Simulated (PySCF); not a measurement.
An unknown is described by computed data only.

Formula: C3H8O2Sn.

| Quantity | Value |
| --- | --- |
| UV, first state | lowest singlet excitation: 6.10 eV (203 nm, f = 0.000) [TDDFT wB97X-D/def2-SVPD] |
| Triplet | lowest triplet excitation (Tamm–Dancoff): 5.68 eV [TDA wB97X-D/def2-SVPD] |
| Valence photoelectron | vertical ionisation energy: 9.99 eV [ΔSCF wB97X-D/def2-SVPD] |
| 13C NMR | chemical shifts (computed TMS as zero) by class: 169.6 (1 C), 18.9 (1 C), -4.6 (1 C) ppm [GIAO KT2/pcSseg-1 (def2-TZVP on Sn)] |
| Dipole | 1.95 D [wB97X-D/def2-SVPD] |
| Polarisability | 82.5 au [wB97X-D/def2-SVPD] |
| 1H NMR | chemical shifts (computed TMS as zero) by class: 5.89 (2 H), 2.05 (3 H), 0.43 (3 H) ppm [GIAO KT2/pcSseg-1 (def2-TZVP on Sn)] |
| NMR, other nuclei | isotropic shieldings of nuclei other than C and H, by class: -98 (1 O), 64 (1 O) ppm [GIAO KT2/pcSseg-1 (def2-TZVP on Sn)] |
| Rotational structure | rotational constants A, B, C: 5.420, 1.144, 0.971 GHz [PBE0-D3(BJ)/def2-SVP] |

Gas-phase values; electronic properties from PySCF, density fitting. Levels stand in brackets. Isolated species at its PBE0-D3(BJ)/def2-SVP geometry (one conformer only). Atoms past krypton carry effective core potentials; spin–orbit coupling is left out. NMR classes are plain means over equivalent atoms (diastereotopic ones count apart unless rotation or inversion swaps them), as if these changed places fast.

Question: Give a SMILES that accounts for the data.

Answer: 3 carbons fall into 3 classes; from least to most shielded: carbon bonded to C and 2 O (169.6 ppm), carbon bonded to C and 3 H (18.9 ppm), carbon bonded to Sn and 3 H (-4.6 ppm). Hydrogen classes from least to most shielded: 2 H on a tin bonded to C, O and 2 H (5.89 ppm), 3 H on a carbon bonded to C and 3 H (2.05 ppm), 3 H on a carbon bonded to Sn and 3 H (0.43 ppm, a mean of values up to 0.6 ppm apart in this geometry). The other shieldings belong to: -98 ppm, oxygen bonded to C; 64 ppm, oxygen bonded to C and Sn. By its constants the optimised geometry is an asymmetric top. Structure: SnH2Me(OAc), `[H][Sn]([H])([CH3])[O]C(C)=O`. The assignments are read from this structure; whether some other isomer fits the data as well wasn't checked. NMR values of atoms bound to Sn lack the spin–orbit term that these neighbours bring.

Wall times with 14 atoms in the input: KT2/pcSseg-1 Sn:def2-TZVP NMR shielding, 81 s; PBE0-D3(BJ)/def2-SVP geometry optimisation, 3.1 min; TDDFT wB97X-D/def2-SVPD, 7.5 min. They ran on one thread of AMD EPYC. The times give a sense of scale, and aren't a controlled comparison. The hosts were shared with other jobs.
